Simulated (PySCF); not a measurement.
Several structures and their simulated spectra, in scrambled order.

A. `FC(C(P1(=O)CCC1)(F)F)(F)F`
B. `CO[C@@H](F)[C@]1(C#N)O[C@@H]1F`
C. `C(OC1=CC(=O)C=CC1=O)(F)(F)F`
D. SMILES CO/C=C(\C#N)OC(F)F

Spectrum 1. $^{1}$H NMR (300 MHz, computed): δ 5.44 (m, 1H), 5.30 (m, 1H), 3.88 (s, 3H). $^{13}$C{$^{1}$H} NMR (computed): δ 118.5 (C), 117.1 (CH), 91.2 (CH), 59.1 (CH3), 48.7 (C).

Spectrum 2. $^{1}$H NMR (300 MHz, computed): δ 7.37 (s, 1H), 6.82 (m, 1H), 4.03 (s, 3H). $^{13}$C{$^{1}$H} NMR (computed): δ 165.5 (CH), 123.4 (CH), 117.5 (C), 114.8 (C), 62.0 (CH3).

Spectrum 3. $^{1}$H NMR (300 MHz, computed): δ 2.97 (m, 2H), 2.90 (m, 2H), 1.91 (m, 1H), 1.65 (m, 1H). $^{13}$C{$^{1}$H} NMR (computed): δ 128.8 (C), 121.0 (C), 41.6 (CH2), 11.1 (CH2).

Spectrum 4. $^{1}$H NMR (300 MHz, computed): δ 6.90 (m, 1H), 6.84 (m, 1H), 6.64 (s, 1H). $^{13}$C{$^{1}$H} NMR (computed): δ 191.4 (C), 184.1 (C), 156.0 (C), 142.3 (CH), 140.5 (CH), 129.9 (C), 120.8 (CH).

Theory: geometry from GFN2-xTB, shieldings: GIAO PBE0/pcSseg-1, in PySCF (no solvent model, a single conformation, fast rotation and ring inversion assumed for equivalent nuclei, no relativistic terms).

Chemical shifts δ = σref − σ; TMS for $^{1}$H (σref 31.72) and $^{13}$C (σref 186.93), all at this level. Splittings of carbon signals by F and P are missing where no couplings were computed. Where no couplings were computed, multiplicities follow the n + 1 count of equivalent neighbours, and m marks all less simple cases (inequivalent or close neighbours, rings, F or P nearby). Shifts are as computed. Against solution values, carbons near 30 ppm lie about +3 ppm off and those near 130 ppm about +5 ppm. Of 1211 compounds with measured shifts, 218 miss one by over three times the rms of a fit or turn the order of signals round; such compounds aren't used in these exercises.

Question: Match each spectrum to its structure.

Answer: 1–B, 2–D, 3–A, 4–C.

- Spectrum 1 (B): 5 $^{13}$C signals; δC 118.5 is a nitrile carbon; δC 117.1 is an sp3 CH bonded to F and O.
- Spectrum 2 (D): 5 $^{13}$C signals; δC 165.5 is an alkene carbon bearing oxygen; δC 123.4 is an sp3 CH bonded to 2 F and O.
- Spectrum 3 (A): 4 $^{13}$C signals; δC 128.8 is a CF3 carbon; δC 121.0 is a fully substituted sp3 carbon bonded to 2 F and P.
- Spectrum 4 (C): 7 $^{13}$C signals; δC 191.4 is a ketone carbonyl carbon; δC 184.1 is a ketone carbonyl carbon.

Cost: 4 timed runs behind this (PBE0/pcSseg-1 NMR shielding; inputs of 15 to 18 atoms) took 31 s to 3.5 min of wall time each, on one thread of various Arm Neoverse and Intel Xeon processors (where recorded). Some hosts were shared with other jobs.
